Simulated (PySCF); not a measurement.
## Electric properties by functional and basis

C₂H₁₁BP₂Si.
Atom-mapped SMILES: `[CH3:1][B:2]([CH3:3])[PH:4][SiH2:5][PH2:6]` (hydrogens: H7, H8, H9 on C1; H10, H11, H12 on C3; H13 on P4; H14, H15 on Si5; H16, H17 on P6)

PySCF, dipoles from the SCF density, polarisabilities from static response with core orbitals frozen. One conformer (not necessarily the lowest) at the PBE0-D3(BJ)/def2-SVP geometry, without solvent, vibrations or thermal averaging.

Compare the levels for these properties.

```json
{"level": "LDA/def2-SVPD", "μ (D)": "0.741", "α (au)": "131.48", "anisotropy (au)": "26.32"}
{"level": "PBE/def2-SVPD", "μ (D)": "0.689", "α (au)": "128.84", "anisotropy (au)": "25.75"}
{"level": "B3LYP/def2-SVPD", "μ (D)": "0.657", "α (au)": "124.95", "anisotropy (au)": "23.86"}
{"level": "PBE0/def2-SVPD", "μ (D)": "0.721", "α (au)": "124.17", "anisotropy (au)": "23.73"}
{"level": "BHandHLYP/def2-SVPD", "μ (D)": "0.687", "α (au)": "120.43", "anisotropy (au)": "22.02"}
{"level": "CAM-B3LYP/def2-SVPD", "μ (D)": "0.700", "α (au)": "122.55", "anisotropy (au)": "22.35"}
{"level": "wB97X-D/def2-SVPD", "μ (D)": "0.742", "α (au)": "122.60", "anisotropy (au)": "22.52"}
{"level": "LC-wPBE/def2-SVPD", "μ (D)": "0.793", "α (au)": "119.48", "anisotropy (au)": "21.23"}
{"level": "HF/def2-SVPD", "μ (D)": "0.744", "α (au)": "115.76", "anisotropy (au)": "20.03"}
{"level": "PBE0/6-31G*", "μ (D)": "0.960", "α (au)": "105.52", "anisotropy (au)": "22.18"}
{"level": "PBE0/def2-SVP", "μ (D)": "0.894", "α (au)": "107.55", "anisotropy (au)": "21.38"}
{"level": "PBE0/def2-TZVP", "μ (D)": "0.713", "α (au)": "120.61", "anisotropy (au)": "23.61"}
```

The anisotropy is √(½[(α1 − α2)² + (α2 − α3)² + (α3 − α1)²]). The dipole runs from 0.66 D (B3LYP/def2-SVPD) to 0.96 D (PBE0/6-31G*). No reference polarisability is at hand; against PBE0 in the largest diffuse basis at hand (def2-SVPD) the other PBE0 rows deviate by 6-31G* -15%, def2-SVP -13%, def2-TZVP -3%. In one basis (def2-SVPD) the functionals order the polarisability from HF (lowest) to LDA (highest), a spread of 14%. With PBE0 the polarisability is 111.23 au without diffuse functions (mean of 6-31G*, def2-SVP and def2-TZVP) and 124.17 au with them (def2-SVPD).

Timing: 12 timed runs behind this (inputs of 17 atoms) took 17 s to 3.7 min of wall time each (median 2.3 min), on one thread of Arm Neoverse V1 or Arm Neoverse V2. Of these: TDDFT PBE0/6-31G*, 17 s; TDDFT HF/def2-SVPD, 40 s; TDDFT LDA/def2-SVPD, 2.2 min; TDDFT wB97X-D/def2-SVPD, 2.6 min; TDDFT PBE/def2-SVPD, 3.2 min; TDDFT CAM-B3LYP/def2-SVPD, 3.7 min. Each time covers all that its run computed. The hosts were shared, so the times are rough.
